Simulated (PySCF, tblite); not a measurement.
selenium difluoride and methylamine

A gas-phase complex of selenium difluoride and methylamine; neutral, singlet. The structure comes from a short search (6 tight-binding starts) and was relaxed by PBE0-D3(BJ)/def2-SVPD; another way of binding may lie lower. Frequencies by PBE0-D3(BJ)/def2-SVPD show no clear imaginary mode.

Parts: 1 = selenium difluoride (F[Se]F), atoms 1–3; 2 = methylamine (CN), atoms 4–10.

Coordinates in Å:
```
F1     -1.103    0.309   -0.039
Se2     0.292   -0.382   -0.973
F3      1.378    0.065    0.372
C4      2.126   -1.947   -2.936
N5      2.312   -1.131   -1.747
H6      1.601   -1.358   -3.700
H7      3.073   -2.308   -3.363
H8      1.498   -2.810   -2.681
H9      2.722   -1.644   -0.972
H10     2.886   -0.310   -1.917
```

```json
{"contact": "Se2···N5", "kind (by geometry)": "short chalcogen bond", "distance (Å)": "2.289", "angle (°)": "168"}
```

Interaction energies are complex less parts, with the parts frozen as they stand in it; counterpoise-corrected, in kcal/mol (PySCF).

Task: How strongly do the parts interact, level by level?

Result: 
```csv
level,interaction,superposition error removed
wB97M-D3(BJ)/def2-SVPD,-18.32,-1.71
PBE0-D3(BJ)/def2-SVPD,-21.60,-1.69
```

Task: What holds them together? Decompose the wB97M-D3(BJ)/def2-SVPD energy: frozen parts, their antisymmetrised product, then relaxation.

Result: electrostatic -56.3, Pauli repulsion +75.5, orbital relaxation -36.9, dispersion correction -2.3 kcal/mol, which sum to the value before the counterpoise correction; the Pauli term holds the exchange-correlation of the frozen density too. Of the attraction, 59 % is electrostatic, 39 % is orbital relaxation, 2 % is dispersion correction.

The parts were also relaxed and run alone, at the levels used for the complex: shieldings by PBE0/pcSseg-2; core levels by delta-SCF with SCAN, pcX-2 on the ionised atom and pcseg-1 elsewhere, spin-free X2C.

Task: How do these values change when the complex forms?

Result: 
| property | alone | in the complex | change |
| --- | --- | --- | --- |
| F1–Se2 bond (Å) | 1.754 | 1.815 | +0.061 |
| shielding of Se2 (ppm) | -2033.6 | -806.1 | +1227.5 |
| shielding of N5 (ppm) | 244.5 | 209.3 | -35.2 |
| shielding of F1 (ppm) | 382.5 | 228.4 | -154.2 |
| F1 1s core level (eV) | 692.89 | 689.95 | -2.94 |
| F3 1s core level (eV) | 692.89 | 691.19 | -1.70 |
| N5 1s core level (eV) | 405.10 | 406.69 | +1.59 |

Task: What are the binding energy from relaxed parts (wB97M-D3(BJ)/def2-SVPD), and ΔH and ΔG of association at 298.15 K and 1 atm?

Result: -15.90 kcal/mol, -13.82 with zero-point energy; ΔH -14.0 and ΔG -3.3 kcal/mol, from harmonic vibrations by PBE0-D3(BJ)/def2-SVPD with low modes damped.

Shieldings and excitations lack spin-orbit coupling, which matters at and next to atoms heavier than Zn.

Time and hardware: inputs of 10 atoms, wall time on one thread of Intel Xeon 6975P-C: PBE0/pcSseg-2 NMR shielding in PySCF, 38 s. The hosts were shared with other jobs, which can slow a run.
